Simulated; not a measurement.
`BSC#C` + `SBS` → `BSBS` + `C#CS`  (ligand exchange at a B–S bond)

Computed with an electronic-structure code on PBE0-D4/def2-TZVP structures; ΔE is electronic, products minus reactants. CCSD(T)/CBS is the MP2 limit (def2-TZVPP, def2-QZVPP) plus CCSD(T) − MP2 in def2-TZVPP, frozen cores. This one scheme is used for every species. Functionals use def2-TZVPP. B3LYP here is the variant with VWN-RPA as its local correlation; programs differ in this. HSE06 is defined as in plane-wave codes. One conformer a species, not always the lowest.

```json
{"level": "LDA (SPW92)", "ΔE (kJ/mol)": "26.5", "difference from CCSD(T)/CBS": "43.4"}
{"level": "BLYP-D4", "ΔE (kJ/mol)": "-21.8", "difference from CCSD(T)/CBS": "-4.9"}
{"level": "PBE0-D4", "ΔE (kJ/mol)": "-0.5", "difference from CCSD(T)/CBS": "16.4"}
{"level": "r2SCAN0-D4", "ΔE (kJ/mol)": "-3.3", "difference from CCSD(T)/CBS": "13.6"}
{"level": "BHLYP-D4", "ΔE (kJ/mol)": "-37.8", "difference from CCSD(T)/CBS": "-20.9"}
{"level": "ωB97X-V", "ΔE (kJ/mol)": "-17.1", "difference from CCSD(T)/CBS": "-0.2"}
{"level": "ωB97M-V", "ΔE (kJ/mol)": "-13.0", "difference from CCSD(T)/CBS": "3.9"}
{"level": "PBE-QIDH", "ΔE (kJ/mol)": "-3.5", "difference from CCSD(T)/CBS": "13.4"}
{"level": "BLYP", "ΔE (kJ/mol)": "-25.4", "difference from CCSD(T)/CBS": "-8.5"}
{"level": "B3LYP", "ΔE (kJ/mol)": "-27.6", "difference from CCSD(T)/CBS": "-10.7"}
{"level": "r2SCAN0", "ΔE (kJ/mol)": "-3.3", "difference from CCSD(T)/CBS": "13.6"}
{"level": "HSE06", "ΔE (kJ/mol)": "-1.1", "difference from CCSD(T)/CBS": "15.8"}
{"level": "LC-ωPBE", "ΔE (kJ/mol)": "-8.0", "difference from CCSD(T)/CBS": "8.9"}
{"level": "RPA@PBE/def2-TZVPP", "ΔE (kJ/mol)": "-13.9", "difference from CCSD(T)/CBS": "3.0"}
{"level": "CCSD(T)/def2-TZVPP", "ΔE (kJ/mol)": "-16.1", "difference from CCSD(T)/CBS": "0.8"}
{"level": "MP2/def2-QZVPP", "ΔE (kJ/mol)": "-0.5", "difference from CCSD(T)/CBS": "16.4"}
{"level": "CCSD(T)/CBS", "ΔE (kJ/mol)": "-16.9", "difference from CCSD(T)/CBS": "0"}
```

Task: What do rigid-rotor, harmonic-oscillator terms from PBE0-D4/def2-TZVP frequencies (298.15 K, 1 bar) make of the CCSD(T)/CBS value? (Estimate.)

Result: Computed: ΔZPE = -3.6 kJ/mol, ΔH = -18.1 kJ/mol, ΔS = 13 J/(mol·K), ΔG = -21.9 kJ/mol.

Largest T1 diagnostic among the species: 0.015.

From BLYP to BHLYP (50 % exact exchange), in def2-TZVPP and without D4, ΔE moves by −13.6 kJ/mol. In def2-TZVPP, CCSD(T) changes the Hartree–Fock value by +59.6 kJ/mol (the triples alone add +11.4 kJ/mol) and MP2 changes it by +75.4 kJ/mol. Leaving LDA and LC-ωPBE aside and taking each functional with its dispersion term where it has one, the values, not all of them listed here, spread over 44.6 kJ/mol, from BHLYP-D4 to PBE-D4. LDA lies +20.9 kJ/mol from PBE without D4.

CCSD(T)/CBS has its own doubt, a few kJ/mol and more with outer-core shells, so smaller differences from it don't rank the levels.

Wall times of runs on species here (5 to 8 atoms): BLYP-D4/def2-TZVPP single point (4 runs), 1.6 to 2.2 s each; BHLYP-D4/def2-TZVPP single point (4 runs), 1.9 to 2.8 s each; r2SCAN0-D4/def2-TZVPP single point (4 runs), 3.4 to 4.1 s each; wB97M-V/def2-TZVPP single point (4 runs), 7.5 to 9 s each; PBE0-D4/def2-TZVP relaxation (4 runs), 15 to 32 s each; CCSD(T)/def2-QZVPP single point, 2.2 min. They ran on 2 threads of Intel Xeon Platinum 8124M or Intel Xeon Platinum 8259CL (where recorded). Some hosts were shared, so the times are rough. The program was a development build.
